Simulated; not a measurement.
Reactions of C3H7BFN (`BC(F)CN=C`).

Program: an electronic-structure code. Geometries: PBE0-D4/def2-TZVP. ΔE: electronic, gas phase. CBS: MP2 limit from def2 TZ/QZ plus the TZ coupled-cluster correction, frozen cores. This one scheme is used for every species, atoms too. Functionals use def2-TZVPP. B3LYP here is the variant with VWN-RPA as its local correlation; programs differ in this. No spin–orbit coupling; open shells (•) take unrestricted orbitals. Spin–orbit coupling would lower the free atoms: a little for B, C, F. Bonds to Br are less sure, by a few kJ/mol each and by 10 to 20 or more in all where they break to atoms, as the def2 sets lack core-valence functions. Scalar relativity is left out up to krypton. One conformer a species, not always the lowest. Close contacts that the SMILES don't draw, and that count in the energies: Br···B 2.28 Å in `BC(F)Br`.

```csv
reaction,r2SCAN-D4 (kJ/mol),B3LYP-D4 (kJ/mol)
`BC(F)CN=C` + HBr → `BC(F)Br` + `C=NC`,-20,-12
`BC(F)CN=C` → `BC(=C)NCF`,-75,-73
`BC(F)CN=C` + H₂ → `BC(C)F` + `C=N`,-74,-77
`BC(F)CN=C` → `BN/C(C)=C\F`,-212,-207
`BC(F)CN=C` + HCl → `BC(F)CCl` + `C=N`,11,10
`BC(F)CN=C` → `N=CBCCF`,-73,-71
`BC(F)CN=C` → B• + 3 C• + F• + 7 H• + N•,5037,5045
`BC(F)CN=C` → `BCN=C` + `[CH]F`,382,360
`BC(F)CN=C` → `C=CB(N)CF`,-258,-256
`BC(F)CN=C` + `O=CO` → `BC(F)OC=O` + `C=NC`,31,30
```

Task: Give the CCSD(T)/CBS values in the same order. (An estimate is asked.)

Result: the program gave: -7, -67, -78, -203, 10, -75, 5007, 363, -257, 35 kJ/mol.

Largest T1 diagnostic: 0.018, for `[CH]F`.

Wall-clock times of runs on species here (2 to 13 atoms): PBE0-D4/def2-TZVPP single point (17 runs), 0.05 to 4.2 s each; r2SCAN-D4/def2-TZVPP single point (17 runs), 0.2 to 6.5 s each; PBE0-D4/def2-TZVP relaxation (17 runs), 0.15 to 73 s each; CCSD(T)/def2-TZVPP single point (17 runs), 0.1 s to 6.4 min each. They ran on 2 to 4 threads of various AMD EPYC, Arm Neoverse and Intel Xeon processors (where recorded). Some hosts were shared, and the program was a development build.
